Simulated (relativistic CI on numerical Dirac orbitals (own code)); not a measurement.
**Energy levels of Fl⁹⁵⁺**

Calculated at this level of theory: Dirac-Coulomb-Breit CI, KLI orbitals optimised for each configuration, model QED (radiative potential, 1s self-energy scaled to tabulated hydrogen-like ionisation energies up to Z = 110 and extrapolated), unscaled Slater integrals (own radial code, finite nucleus).

CI space (outside the closed core [Ne]): 3s2 3p6 3d, 3s2 3p5 3d2, 3s 3p6 3d2, 3s2 3p6 4s, 3s2 3p6 4p, 3s2 3p6 4d, 3s2 3p5 3d 4s, 3s2 3p6 4f, 3s2 3p5 3d 4p, 3s2 3p5 3d 4d, 3s2 3p6 5s, 3s2 3p5 3d 4f, 3s 3p6 3d 4s, 3s2 3p6 5p, 3s2 3p6 5d, 3s2 3p6 5f, 3s2 3p6 5g, 3s 3p6 3d 4p, 3s 3p6 4s2, 3s2 3p5 3d 5s, 3s2 3p6 6s, 3p6 3d3, 3p5 3d4, 3p5 3d3 4s, 3p6 3d2 4s, 3p5 3d2 4s2. Double excitations out of closed p, d and f shells are left out; levels of such configurations are missing from the list, as are those of other unlisted configurations, and high levels can miss mixing partners. These lack a partner that the ground configuration has and come out too high: 3s2 3p5 3d 4p, 3s2 3p5 3d 4d, 3s2 3p5 3d 4f, 3s2 3p5 3d 5s.

The lowest level is 3s2 3p6 3d 2D_3/2, with 100 % of that term; Hund's rules for 3s2 3p6 3d give 2D with J = 3/2, in agreement.

| No. | Configuration | Term | J | E (10³ cm⁻¹) | % | Next component (%) | Landé g |
| --- | --- | --- | --- | --- | --- | --- | --- |
| 1 | 3s2 3p6 3d | 2D | 3/2 | 0.0 | 100 |  | 0.764 |
| 2 | 3p5 3d2(3F) | 4D° | 3/2 | 3665.2 | 32 | 28 4F° | 0.903 |
| 3 | 3p5 3d2(3F) | 4D° | 1/2 | 3746.2 | 73 | 25 2P° | 0.191 |
| 4 | 3p5 3d2(3F) | 4F° | 5/2 | 3758.1 | 30 | 24 2D° | 0.968 |
| 5 | 3p5 3d2(3F) | 2G° | 7/2 | 3760.0 | 36 | 28 2F° | 0.991 |
| 6 | 3p5 3d2(1S) | 2P° | 3/2 | 4145.0 | 38 | 18 2D° | 1.282 |
| 7 | 3s2 3p6 3d | 2D | 5/2 | 4580.8 | 100 |  | 1.168 |
| 8 | 3p5 3d2(3F) | 4D° | 5/2 | 8148.7 | 48 | 24 2F° | 1.204 |
| 9 | 3p5 3d2(3F) | 4G° | 9/2 | 8178.4 | 69 | 22 2G° | 1.139 |
| 10 | 3p5 3d2(3F) | 4F° | 7/2 | 8246.7 | 49 | 23 4D° | 1.192 |
| 11 | 3p5 3d2(1G) | 2H° | 11/2 | 8312.2 | 78 | 22 4G° | 1.098 |
| 12 | 3p5 3d2(3F) | 4D° | 3/2 | 8320.4 | 49 | 32 2D° | 1.080 |
| 13 | 3p5 3d2(3P) | 4P° | 5/2 | 8332.3 | 40 | 28 2F° | 1.199 |
| 14 | 3p5 3d2(3F) | 2G° | 7/2 | 8353.6 | 42 | 29 2F° | 1.072 |
| 15 | 3p5 3d2(3P) | 2S° | 1/2 | 8473.8 | 37 | 28 4P° | 1.585 |
| 16 | 3p5 3d2(1G) | 2G° | 7/2 | 8520.4 | 36 | 35 2F° | 1.079 |
| 17 | 3p5 3d2(3P) | 4D° | 5/2 | 8553.8 | 51 | 37 2D° | 1.237 |
| 18 | 3p5 3d2(1G) | 2G° | 9/2 | 8573.7 | 66 | 21 2H° | 1.064 |
| 19 | 3p5 3d2(3P) | 4S° | 3/2 | 8619.3 | 39 | 28 2D° | 1.452 |
| 20 | 3p5 3d2(3F) | 2D° | 3/2 | 8872.1 | 49 | 22 4F° | 0.857 |
| 21 | 3p5 3d2(1G) | 2F° | 5/2 | 8929.9 | 80 | 13 2D° | 0.873 |
| 22 | 3p5 3d2(3P) | 2P° | 1/2 | 9008.3 | 73 | 21 4D° | 0.593 |
| 23 | 3p5 3d2(3F) | 4G° | 11/2 | 12733.4 | 78 | 22 2H° | 1.199 |
| 24 | 3p5 3d2(1D) | 2D° | 5/2 | 12874.8 | 53 | 18 2F° | 1.183 |
| 25 | 3p5 3d2(3F) | 4F° | 9/2 | 12890.5 | 53 | 40 2G° | 1.185 |
| 26 | 3p5 3d2(1D) | 2F° | 7/2 | 12953.1 | 51 | 42 4D° | 1.213 |
| 27 | 3p5 3d2(1D) | 2P° | 1/2 | 13068.8 | 60 | 26 2S° | 1.059 |
| 28 | 3p5 3d2(3F) | 2F° | 7/2 | 13250.7 | 48 | 32 4D° | 1.163 |
| 29 | 3p5 3d2(1S) | 2P° | 3/2 | 13401.0 | 50 | 27 2D° | 1.249 |
| 30 | 3p5 3d2(3F) | 2D° | 5/2 | 13538.9 | 59 | 16 2F° | 1.144 |
| 31 | 3p5 3d2(1S) | 2P° | 3/2 | 13561.3 | 63 | 13 2D° | 1.251 |
| 32 | 3p5 3d2(3F) | 4G° | 5/2 | 29703.6 | 48 | 39 2F° | 0.729 |
| 33 | 3p5 3d2(1S) | 2P° | 1/2 | 30361.6 | 53 | 34 4D° | 0.611 |
| 34 | 3p5 3d2(3F) | 2D° | 3/2 | 30413.2 | 47 | 29 4F° | 0.787 |
| 35 | 3s 3d2(3F) | 4F | 3/2 | 33191.3 | 70 | 26 2D | 0.509 |
| 36 | 3s 3d2(3F) | 4F | 5/2 | 33338.5 | 34 | 34 2F | 1.007 |
| 37 | 3s 3d2(3P) | 4P | 1/2 | 33654.0 | 45 | 37 2S | 2.007 |
| 38 | 3p5 3d2(3F) | 4G° | 7/2 | 34186.4 | 50 | 22 2G° | 0.984 |
| 39 | 3p5 3d2(3P) | 2D° | 5/2 | 34223.3 | 24 | 23 4F° | 1.030 |
| 40 | 3p5 3d2(3P) | 4D° | 3/2 | 34312.9 | 40 | 26 2D° | 1.122 |
| 41 | 3p5 3d2(3P) | 4P° | 1/2 | 34366.4 | 49 | 28 4D° | 1.752 |
| 42 | 3p5 3d2(1G) | 2H° | 9/2 | 34368.1 | 57 | 31 2G° | 0.976 |
| 43 | 3p5 3d2(3F) | 2D° | 5/2 | 34800.4 | 31 | 26 4D° | 1.114 |
| 44 | 3p5 3d2(1G) | 2F° | 7/2 | 34857.8 | 52 | 29 2G° | 1.070 |
| 45 | 3p5 3d2(3P) | 2P° | 3/2 | 34953.6 | 38 | 23 4D° | 1.303 |
| 46 | 3s 3d2(3F) | 4F | 7/2 | 37717.8 | 83 | 12 2F | 1.173 |
| 47 | 3s 3d2(3F) | 4F | 5/2 | 37763.6 | 57 | 25 4P | 1.150 |
| 48 | 3s 3d2(3P) | 4P | 3/2 | 37870.1 | 83 | 9 2D | 1.512 |
| 49 | 3s 3d2(1G) | 2G | 9/2 | 37938.8 | 77 | 23 4F | 1.127 |
| 50 | 3s 3d2(3F) | 2F | 5/2 | 38011.6 | 56 | 27 4P | 1.070 |
| 51 | 3s 3d2(1G) | 2G | 7/2 | 38078.9 | 74 | 26 2F | 0.923 |
| 52 | 3s 3d2(3P) | 2P | 3/2 | 38138.1 | 55 | 20 2D | 1.088 |
| 53 | 3s 3d2(3P) | 2P | 1/2 | 38224.6 | 68 | 32 4P | 1.288 |
| 54 | 3p5 3d2(3F) | 4D° | 7/2 | 38806.9 | 41 | 28 2F° | 1.223 |
| 55 | 3p5 3d2(3F) | 2G° | 9/2 | 38903.6 | 41 | 24 4G° | 1.102 |
| 56 | 3p5 3d2(1D) | 2P° | 3/2 | 38974.0 | 30 | 28 2D° | 1.285 |
| 57 | 3p5 3d2(1D) | 2F° | 5/2 | 39028.3 | 39 | 31 2D° | 1.059 |
| 58 | 3p5 3d2(1S) | 2P° | 1/2 | 39355.1 | 71 | 21 4D° | 0.611 |
| 59 | 3s 3d2(3F) | 4F | 9/2 | 42292.4 | 77 | 23 2G | 1.247 |
| 60 | 3s 3d2(1D) | 2D | 5/2 | 42508.4 | 49 | 43 4P | 1.317 |
| 61 | 3s 3d2(3F) | 2F | 7/2 | 42621.5 | 63 | 20 2G | 1.078 |
| 62 | 3s 3d2(1D) | 2D | 3/2 | 42697.4 | 46 | 42 2P | 1.032 |
| 63 | 3s 3d2(1S) | 2S | 1/2 | 42926.8 | 61 | 23 4P | 1.913 |
| 64 | 3s2 3p6 4s | 2S | 1/2 | 43263.7 | 98 | 1 3s 3p6 3d2 2S | 1.973 |
| 65 | 3s2 3p6 4p | 2P° | 1/2 | 44614.1 | 100 |  | 0.638 |
| 66 | 3s2 3p5 3d 4s | 4P° | 1/2 | 46721.1 | 79 | 20 2P° | 2.205 |
| 67 | 3s2 3p5 3d 4s | 4P° | 3/2 | 46886.8 | 49 | 32 4D° | 1.394 |
| 68 | 3s2 3p5 3d 4s | 2F° | 7/2 | 46890.0 | 52 | 41 4F° | 1.167 |
| 69 | 3s2 3p5 3d 4s | 2F° | 5/2 | 46919.1 | 39 | 38 4F° | 1.000 |
| 70 | 3s2 3p5 3d 4s | 2P° | 1/2 | 46926.5 | 56 | 36 4D° | 0.532 |

Energies count from the lowest computed level; ° marks odd parity. Percentages are summed over parent terms; the parents shown are those of the largest component, closed shells are left out there.

The mean weight of the leading LS term, summed over parents, in these 70 levels is 56 %, and that of the leading jj configuration (from the same eigenvectors) 100 %, so jj coupling describes them better and the LS labels are nominal.

At this charge energies of transitions that change n are usually good to better than 1 %, and those within a shell (Δn = 0) to a few per cent.

LS names give the leading component of a level, which can be under half, so a name can repeat, a term be missing and a line seem to break the LS rules.

Timing: the run behind this took 1.7 s of wall time on one thread of Arm Neoverse V2. The host was shared, so the time is rough.
